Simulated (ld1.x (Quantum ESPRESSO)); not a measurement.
## Building the PAW potential for phosphorus (P) (PBE, scalar-relativistic).

P, PAW, made with ld1.x (Quantum ESPRESSO) 7.5 (PBE, scalar-relativistic). Core [Ne], reference 3s2 3p3. Waves: 3s (bound): rcut 0.90, rcutus 1.20 bohr; 3s channel at 1.25 Ry: rcut 0.90, rcutus 1.20 bohr; 3p (bound): rcut 1.20, rcutus 1.45 bohr; 3p channel at 4.8 Ry: rcut 1.20, rcutus 1.45 bohr. Local part: all-electron potential smoothed inside 1.15 bohr (lloc = -1). Core correction: Bessel-smoothed model core inside 0.95 bohr. Augmentation charge: BESSEL, radius 0.95 bohr.

Problem. Does this generation succeed?

Solution. No. ld1.x (Quantum ESPRESSO) 7.5 stopped with "new_paw_hamiltonian: negative rho": the spherical valence density built from the smooth waves and the augmentation charge turned negative at some radius.

The run behind this lasted 0.15 s of wall time on one thread (processor not recorded).
